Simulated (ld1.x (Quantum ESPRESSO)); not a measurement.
# Scattering properties, PAW potential for plutonium

ld1.x (Quantum ESPRESSO) 7.5 input, shortened:

```
&input
   title='Pu', zed=94., rel=2, dft='BP', iswitch=3,
   config='[Rn] 5f6 6d0 7s1.5 7p0.5', rel_dist='average'
 /
 &inputp
   pseudotype=3, lpaw=.true., tm=.true., lloc=-2, rcloc=2.45,
   nlcc=.true., new_core_ps=.true.,
   which_augfun='BESSEL', rmatch_augfun=1.85
 /
8
6S  1  0   2.00   0.00  2.35  2.65  0.0
7S  2  0   1.50   0.00  2.35  2.65  0.0
6P  2  1   6.00   0.00  2.30  2.60  0.0
7P  3  1   0.50   0.00  2.30  2.60  0.0
6D  3  2   0.00   0.00  4.25  4.75  0.0
6D  3  2   0.00   0.60  4.25  4.75  0.0
5F  4  3   6.00   0.00  1.75  1.85  0.0
5F  4  3   0.00   0.25  1.75  1.85  0.0
 &test
   configts(1)='5f6 6s2 6p6 6d0 7s1.5 7p0.5'
 /
```

Open shells are filled in proportion to 2j + 1 (rel_dist='average').

The phase is arctan(r·u′/u) with u = r·R(r), unwrapped; energies in Ry, scanned from -6 to 5 Ry. A pole is an energy at which the radial function vanishes at the test radius. The pseudo phase is shifted by a multiple of π to meet the all-electron one at the reference energy, and phase errors are pseudo minus all-electron; the curves can meet again beyond the range given. Levels narrower than the energy grid can be missing from the lists of poles.

| channel | radius (bohr) | reference energy (Ry) | poles, all-electron | poles, pseudo | unbroken range about the reference energy with phases within 0.05 rad | phase error 1 Ry above the reference energy (rad) |
| --- | --- | --- | --- | --- | --- | --- |
| s | 5.14 | -0.33 | -0.09, 1.98 | -0.09, 2.00 | below 3.1 | +0.009 |
| p1/2 | 5.14 | -0.14 | 0.32, 2.52 | 0.32, 2.46 | below 1.2 | -0.002 |
| d3/2 | 5.14 | -0.17 | -0.07, 1.47, 4.08 | -0.07, 1.40, 3.57 | below 1.7 | -0.004 |
| d5/2 | 5.14 | -0.14 | -0.01, 1.54, 4.18 | -0.02, 1.44, 3.54 | below 1.7 | -0.007 |
| f5/2 | 5.14 | -0.24 | -0.24, 1.16, 3.16 | -0.24, 1.16, 3.17 | below 4.3 | -0.000 |
| f7/2 | 5.14 | -0.17 | 1.18, 3.19 | 1.18, 3.21 | below 4.3 | +0.000 |

The ghost test of this file was not conclusive.

Phases in the d5/2 channel:

| E (Ry) | all-electron | pseudo |
| --- | --- | --- |
| -6.00 | 1.491 | 1.491 |
| -5.48 | 1.487 | 1.487 |
| -4.96 | 1.483 | 1.483 |
| -4.44 | 1.478 | 1.478 |
| -3.92 | 1.472 | 1.472 |
| -3.40 | 1.464 | 1.464 |
| -2.88 | 1.455 | 1.454 |
| -2.36 | 1.442 | 1.442 |
| -1.84 | 1.424 | 1.423 |
| -1.32 | 1.395 | 1.395 |
| -0.80 | 1.336 | 1.335 |
| -0.28 | 0.941 | 0.939 |
| 0.24 | -1.844 | -1.846 |
| 0.76 | -4.051 | -4.057 |
| 1.28 | -4.642 | -4.659 |
| 1.80 | -4.767 | -4.835 |
| 2.32 | -4.933 | -7.009 |
| 2.84 | -7.108 | -7.753 |
| 3.36 | -7.733 | -7.836 |
| 3.88 | -7.823 | -7.883 |
| 4.40 | -7.874 | -7.933 |
| 4.92 | -7.928 | -8.029 |

Timing: the calculation behind this needed 4.9 s on one thread (processor not recorded).
